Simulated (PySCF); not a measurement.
Correlation energy of U⁶⁴⁺ (uranium, charge +64)

[Ar] 3d10, closed-shell 1S. Calculation: PySCF 2.14, in an even-tempered Gaussian basis (17 s from 19 bohr⁻², ratio 2.5; 13 p from 25 bohr⁻², ratio 2.5; 7 d from 25 bohr⁻², ratio 2.5; 4 f from 100 bohr⁻², ratio 2.7; 3 g from 150 bohr⁻², ratio 2.7); scalar relativity by spin-free X2C-1e. Frozen: [Ne]; 18 electrons correlated; the 27 highest virtual orbitals of each spin left out.

```csv
level,correlation energy (mhartree)
CCSD,-790.49
(T),-0.32
CCSD(T),-790.81
```

Diagnostics: T1 = 7.1e-05, D1 = 0.0001, largest double amplitude 0.003.

Task: Is a single reference adequate?

Result: Yes, within this model without spin-orbit coupling: T1 lies below 0.03 and no double amplitude reaches 0.07.

At this charge the one-electron X2C treatment keeps the bare 1/r₁₂, with no two-electron picture change or Breit term. The effect here is smaller than on the frozen 1s shell; and a scalar Hamiltonian misses the large spin-orbit splitting of the p shells.
